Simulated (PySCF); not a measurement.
# Relativistic effects on the NMR shieldings of Zr(C5H4F)Cl3 (SMILES F[c-]12->[Zr+]345([Cl])([Cl])([Cl])<-[cH]([cH]->3[cH]->41)[cH]->52)

Bonds: Zr1-C2 2.537 Å, Zr1-C4 2.508 Å, Zr1-C5 2.467 Å, Zr1-C6 2.474 Å, Zr1-C7 2.512 Å, Zr1-Cl12 2.353 Å, Zr1-Cl13 2.349 Å, Zr1-Cl14 2.350 Å, C2-F3 1.319 Å, C2-C4 1.410 Å, C2-C7 1.411 Å, C4-C5 1.420 Å, C5-C6 1.415 Å, C6-C7 1.419 Å. C4 carries H8; C5 carries H9; C6 carries H10; C7 carries H11.

[PySCF 2.14 with density-fitted X2C routines: GIAO shieldings; PBE0/pcSseg-1 (x2c-TZVPall-2c with s functions decontracted on Zr), gas phase, Gaussian nuclear model, structure from PBE0-D3(BJ)/def2-SVP]

Equivalent atoms are averaged.

Isotropic shieldings, SFX2C-1e:
```
 atoms  σ (ppm)
   Zr1     1369
    F3    301.0
    C2     24.8
 C4/C7     77.1
 C5/C6     71.4
H8/H11    24.88
H9/H10    25.11
```

Problem. What does spin–orbit coupling add to each value?

Solution. 
| atoms | place against the nearest atom past Zn | spin change | σ, full (ppm) |
| --- | --- | --- | --- |
| Zr1 | itself | +374 | 1743 |
| F3 | 2 bonds away | +1.1 | 302.1 |
| C2 | bonded | +0.7 | 25.4 |
| C4/C7 | bonded | +0.5 | 77.6 |
| C5/C6 | bonded | +0.1 | 71.5 |
| H8/H11 | 2 bonds away | -0.02 | 24.86 |
| H9/H10 | 2 bonds away | 0.00 | 25.12 |

Spin change: spin–orbit X2C less spin-free X2C; at a heavy nucleus it also holds the spin-dependent field terms, which shield all compounds of the element alike (a few ppm at F already). Among H and C the largest spin change is at C2 (bonded): shielded by 0.7 ppm, so its chemical shift falls against a spin-free estimate.

Problem. How much does spin–orbit coupling lower the total energy, and what happens to the HOMO–LUMO gap?

Solution. With screened-nuclear spin–orbit coupling the energy falls by 5.2 eV, nearly all of it in the cores of the heavy atoms; the gap goes from 5.69 to 5.68 eV.

Timing: of two timed runs behind this (inputs of 14 atoms), the shorter took 3.5 min of wall time and the longer 14 min, on one thread of AMD EPYC 7R43. The hosts were shared, so the times are rough.
